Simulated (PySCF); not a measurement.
C3H5ClSi, SMILES C=C=C[SiH2]Cl. Atoms are numbered in the order given.

```xyz
10

C      3.1390    -0.0562    -0.6324
C      2.0510     0.1312     0.0676
C      0.9363     0.3250     0.7300
Si    -0.6484     0.6732    -0.1774
Cl    -2.0115    -0.8533     0.1675
H      3.7895     0.7821    -0.9007
H      3.4302    -1.0588    -0.9611
H      0.9474     0.2788     1.8274
H     -0.3729     0.7502    -1.6366
H     -1.2797     1.9292     0.3161
```
Charge 0, spin multiplicity 1.

Geometry: PBE0-D3(BJ)/def2-SVP. This is a generated structure with no PubChem entry under its InChIKey; it may be hypothetical. One conformer was computed; it need not be the lowest.

Computed with PBE0/def2-TZVP (PySCF).

ESP charges are fitted to the potential on shells at 1.4 to 2.0 van der Waals radii. Atomic charges (e):

```csv
atom,Mulliken,meta-Löwdin,ESP fit,IAO,Löwdin
C1,-0.31,-0.33,-0.65,___,-0.21
C2,0.04,0.08,0.24,___,-0.09
C3,-0.30,-0.43,-0.37,-0.52,-0.29
Si4,0.39,0.70,0.28,___,0.01
Cl5,-0.26,-0.31,-0.16,-0.33,0.19
H6,0.16,0.15,0.26,0.18,0.15
H7,0.16,0.15,0.26,0.18,0.15
H8,0.15,0.16,0.20,0.19,0.16
H9,-0.01,-0.09,-0.02,___,-0.02
H10,-0.02,-0.09,-0.04,___,-0.03
```

### Question
Some entries are withheld; supply them. (An estimate is asked for; the answer gives what the named calculation found.)

### Answer

- C1, IAO: -0.39
- C2, IAO: 0.08
- Si4, IAO: 0.85
- H9, IAO: -0.12
- H10, IAO: -0.13

Computed Mayer and Wiberg (Löwdin basis) orders of the bonds:
```json
[
 {"bond": "C1–C2", "Mayer": "1.95", "Wiberg": "2.17"},
 {"bond": "C2–C3", "Mayer": "1.88", "Wiberg": "2.07"},
 {"bond": "C3–Si4", "Mayer": "0.97", "Wiberg": "1.14"},
 {"bond": "Si4–Cl5", "Mayer": "1.13", "Wiberg": "1.80"},
 {"bond": "C1–H6", "Mayer": "0.93", "Wiberg": "0.86"},
 {"bond": "C1–H7", "Mayer": "0.93", "Wiberg": "0.86"},
 {"bond": "C3–H8", "Mayer": "0.91", "Wiberg": "0.81"},
 {"bond": "Si4–H9", "Mayer": "0.94", "Wiberg": "0.93"},
 {"bond": "Si4–H10", "Mayer": "0.94", "Wiberg": "0.93"}
]
```
